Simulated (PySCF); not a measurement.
BeCl$_{2}$, singlet, at a GFN2-xTB geometry (such geometries of metal compounds can be far from the true shape).

The PySCF input:
```python
from pyscf import gto, scf, dft
from pyscf.prop import polarizability

mol = gto.Mole()
mol.atom = '''
    Be    0.000000    0.000000    0.000000
    Cl    0.000000    0.000000    1.762967
    Cl   -0.000000   -0.000000   -1.762967
'''
mol.basis = 'def2-svp'
mol.charge = 0
mol.spin = 0
mol.verbose = 3
mol.build()

mf = dft.RKS(mol)
mf.xc = 'pbe'
mf.kernel()
alpha = mf.Polarizability().polarizability()[2, 2]
print('alpha_zz =', alpha)
```

Problem. What does this run give for the polarisability along z, nuclear repulsion energy, number of basis functions, HOMO energy, HOMO-LUMO gap, total energy?

Solution. 
The polarisability along z is 46.5 bohr³, the nuclear repulsion energy is 84.1957 Eh and the number of basis functions is 45. The HOMO energy comes out as -8.06 eV. The HOMO-LUMO gap is 7.22 eV and the total energy is -934.566004 Ha.
